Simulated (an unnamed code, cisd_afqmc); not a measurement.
System: MgSiH4, charge 0, singlet. MgSiH4 (SMILES [MgH][SiH3]).
B3LYP-D3(BJ)/def2-TZVP minimum from the unnamed code:
```
Si
H 1 1.4913
H 1 1.4913 2 105.72
H 1 1.4913 2 105.72 3 -111.81
Mg 1 2.5809 2 113.01 4 -124.10
H 5 1.7018 4 156.55 1 -180.00
```
Charge 0, spin multiplicity 1.

Total energies in def2-SVP, 10 correlated electrons, 10 frozen orbitals. UHF or UKS for unpaired electrons; spin-orbit terms are left out. Correlated methods leave the cores frozen. No relativity. The Monte Carlo rows (phaseless AFQMC, CISD trial, step 0.005/hartree) carry one-sigma bars that omit the constraint's bias. Outlying blocks are dropped, and bars are widened where a walk drifts. Over all cases where full CI ran beside it in this data, AFQMC minus full CI had a median of +0.1 mEh and passed +0.4 mEh in a tenth of the cases.

| method | program | energy (Eh) | minus CCSDTQ (mEh) |
|---|---|---|---|
| HF | unnamed code | -490.67466 | 183.37 |
| MP2 | unnamed code | -490.81646 | 41.57 |
| CCSD | unnamed code | -490.85330 | 4.73 |
| CCSD(T) | unnamed code | -490.85704 | 1.00 |
| CCSDT(Q) | unnamed code | -490.85801 | 0.02 |
| CCSDTQ | unnamed code | -490.85803 | 0.00 |
| AFQMC/CISD | cisd_afqmc | -490.8582 ± 0.0002 | -0.2 ± 0.2 |

Rough core times of the unnamed code's runs on a shared machine: CCSD(T) under 20 s, CCSDT(Q) under 20 s, CCSDTQ 10 min.
